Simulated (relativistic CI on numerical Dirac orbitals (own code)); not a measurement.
# Level scheme of Mc²⁶⁺

These numbers are calculated, not measured: Dirac-Coulomb-Breit CI, orbitals from a KLI potential per configuration, QED by a radiative potential, unscaled Slater integrals (own radial code, finite nucleus).

Configurations in the expansion (outside the closed core [Xe] 4f14 5d10): 5f⁸6s²6p, 5f¹⁰6s, 5f⁸6s²7s, 5f⁸6s²8s. The list is cut by size and lacks configurations that can hold low levels.

| No. | Configuration | Term | J | E (eV) | % | Landé g | jj configuration (%) |
| --- | --- | --- | --- | --- | --- | --- | --- |
| 41 | 5f¹⁰6s | ⁴F | 9/2 | 12.6980 | 37 | 1.264 | 5f7/2^4 6s (91) |
| 42 | 5f⁸6s²6p | ⁴G° | 5/2 | 12.8040 | 16 | 1.160 | 5f5/2^5 5f7/2^3 6p1/2 (87) |
| 43 | 5f⁸6s²6p | ⁶D° | 3/2 | 12.8635 | 19 | 1.685 | 5f5/2^5 5f7/2^3 6p1/2 (75) |
| 44 | 5f¹⁰6s | ⁴H | 11/2 | 12.9190 | 23 | 1.102 | 5f7/2^4 6s (74) |
| 45 | 5f⁸6s²6p | ⁴F° | 7/2 | 13.0343 | 15 | 1.278 | 5f5/2^5 5f7/2^3 6p1/2 (61) |
| 46 | 5f⁸6s²6p | ⁴G° | 11/2 | 13.0975 | 19 | 1.110 | 5f5/2^5 5f7/2^3 6p1/2 (92) |
| 47 | 5f⁸6s²6p | ⁴I° | 15/2 | 13.2344 | 19 | 1.078 | 5f5/2^5 5f7/2^3 6p1/2 (93) |
| 48 | 5f⁸6s²6p | ⁴D° | 5/2 | 13.3550 | 14 | 1.140 | 5f5/2^5 5f7/2^3 6p1/2 (87) |
| 49 | 5f¹⁰6s | ²G | 7/2 | 13.5194 | 20 | 0.997 | 5f7/2^4 6s (81) |
| 50 | 5f⁸6s²6p | ⁴F° | 3/2 | 13.6879 | 28 | 0.980 | 5f5/2^5 5f7/2^3 6p1/2 (82) |
| 51 | 5f⁸6s²6p | ²I° | 13/2 | 13.7673 | 20 | 1.096 | 5f5/2^5 5f7/2^3 6p1/2 (95) |
| 52 | 5f¹⁰6s | ⁴F | 7/2 | 13.8919 | 22 | 1.074 | 5f7/2^4 6s (83) |
| 53 | 5f⁸6s²6p | ⁶D° | 7/2 | 13.9210 | 17 | 1.432 | 5f5/2^4 5f7/2^4 6p1/2 (68) |
| 54 | 5f¹⁰6s | ⁶I | 15/2 | 13.9638 | 57 | 1.176 | 5f5/2^5 5f7/2^5 6s (81) |
| 55 | 5f⁸6s²6p | ⁴I° | 9/2 | 14.2502 | 16 | 1.029 | 5f5/2^5 5f7/2^3 6p1/2 (69) |
| 56 | 5f⁸6s²6p | ⁴G° | 5/2 | 14.3742 | 15 | 1.074 | 5f5/2^5 5f7/2^3 6p1/2 (47) |
| 57 | 5f⁸6s²6p | ⁴F° | 3/2 | 14.4964 | 21 | 1.046 | 5f5/2^5 5f7/2^3 6p1/2 (57) |
| 58 | 5f⁸6s²6p | ²H° | 9/2 | 14.5259 | 18 | 1.036 | 5f5/2^5 5f7/2^3 6p1/2 (68) |
| 59 | 5f⁸6s²6p | ⁴I° | 13/2 | 14.7515 | 16 | 1.089 | 5f5/2^5 5f7/2^3 6p1/2 (80) |
| 60 | 5f⁸6s²6p | ⁴G° | 11/2 | 14.8633 | 19 | 1.144 | 5f5/2^5 5f7/2^3 6p1/2 (76) |
| 61 | 5f¹⁰6s | ²D | 5/2 | 14.8756 | 21 | 1.480 | 5f7/2^4 6s (68) |
| 62 | 5f¹⁰6s | ⁶I | 13/2 | 14.9384 | 49 | 1.160 | 5f5/2^5 5f7/2^5 6s (86) |
| 63 | 5f⁸6s²6p | ⁴K° | 11/2 | 15.1793 | 15 | 1.089 | 5f5/2^4 5f7/2^4 6p1/2 (54) |
| 64 | 5f⁸6s²6p | ⁴I° | 15/2 | 15.3003 | 22 | 1.102 | 5f5/2^5 5f7/2^3 6p1/2 (89) |
| 65 | 5f⁸6s²6p | ²L° | 17/2 | 15.3010 | 19 | 1.078 | 5f5/2^5 5f7/2^3 6p1/2 (87) |
| 66 | 5f⁸6s²6p | ⁴F° | 9/2 | 15.3519 | 21 | 1.232 | 5f5/2^4 5f7/2^4 6p1/2 (47) |
| 67 | 5f⁸6s²6p | ⁴P° | 5/2 | 15.4876 | 18 | 1.274 | 5f5/2^5 5f7/2^3 6p1/2 (89) |
| 68 | 5f⁸6s²6p | ⁴D° | 7/2 | 15.6455 | 19 | 1.208 | 5f5/2^5 5f7/2^3 6p1/2 (87) |
| 69 | 5f¹⁰6s | ⁶I | 17/2 | 15.7774 | 29 | 1.148 | 5f5/2^5 5f7/2^5 6s (85) |
| 70 | 5f⁸6s²6p | ²G° | 7/2 | 15.8141 | 22 | 1.014 | 5f5/2^5 5f7/2^3 6p1/2 (88) |
| 71 | 5f¹⁰6s | ²D | 3/2 | 15.8755 | 30 | 0.874 | 5f7/2^4 6s (75) |
| 72 | 5f⁸6s²6p | ⁴P° | 3/2 | 15.8943 | 17 | 1.232 | 5f5/2^4 5f7/2^4 6p1/2 (54) |
| 73 | 5f⁸6s²6p | ⁴D° | 1/2 | 15.9843 | 34 | 0.505 | 5f5/2^5 5f7/2^3 6p1/2 (70) |
| 74 | 5f⁸6s²6p | ⁴G° | 11/2 | 16.1248 | 16 | 1.106 | 5f5/2^5 5f7/2^3 6p1/2 (60) |
| 75 | 5f⁸6s²6p | ⁴D° | 1/2 | 16.1279 | 29 | 0.533 | 5f5/2^4 5f7/2^4 6p1/2 (50) |
| 76 | 5f⁸6s²6p | ⁶G° | 13/2 | 16.2098 | 17 | 1.100 | 5f5/2^4 5f7/2^4 6p1/2 (82) |
| 77 | 5f⁸6s²6p | ⁴H° | 9/2 | 16.2863 | 14 | 1.091 | 5f5/2^5 5f7/2^3 6p1/2 (70) |
| 78 | 5f¹⁰6s | ⁶F | 11/2 | 16.4971 | 49 | 1.304 | 5f5/2^5 5f7/2^5 6s (85) |
| 79 | 5f⁸6s²6p | ²D° | 5/2 | 16.6653 | 20 | 1.198 | 5f5/2^4 5f7/2^4 6p1/2 (59) |
| 80 | 5f⁸6s²6p | ⁴F° | 3/2 | 16.7972 | 20 | 0.998 | 5f5/2^5 5f7/2^3 6p1/2 (75) |
| 81 | 5f¹⁰6s | ⁶F | 7/2 | 16.9926 | 35 | 1.179 | 5f5/2^5 5f7/2^5 6s (91) |
| 82 | 5f⁸6s²6p | ⁴I° | 15/2 | 17.0640 | 22 | 1.085 | 5f5/2^4 5f7/2^4 6p1/2 (74) |
| 83 | 5f⁸6s²6p | ⁴I° | 15/2 | 17.3206 | 22 | 1.099 | 5f5/2^5 5f7/2^3 6p1/2 (68) |
| 84 | 5f¹⁰6s | ⁶F | 9/2 | 17.3986 | 20 | 1.145 | 5f5/2^5 5f7/2^5 6s (88) |
| 85 | 5f⁸6s²6p | ⁴H° | 13/2 | 17.4368 | 23 | 1.122 | 5f5/2^5 5f7/2^3 6p1/2 (84) |

Energies count from the lowest computed level; ° marks odd parity. Filled j subshells are mostly left out of the jj labels.

The mean weight of the leading LS term, summed over parents, in these 45 levels is 23 %, and that of the leading jj configuration (from the same eigenvectors) 76 %, so jj coupling describes them better and the LS labels are nominal.

At this charge transitions that keep the count of f electrons are usually good to a few per cent. Terms inside the open d or f shell come out 10 to 20 % too wide with unscaled integrals. Levels that differ in their count of f electrons can be misplaced by several ten thousand cm⁻¹, since the correlation energy of f electrons is missing or only estimated; rates across such gaps can be off by orders of magnitude.

LS names give the leading component of a level, which can be under half, so a name can repeat, a term be missing and a line seem to break the LS rules.

Time and hardware: the run behind this took 2.1 s of wall time on one thread (processor not recorded).
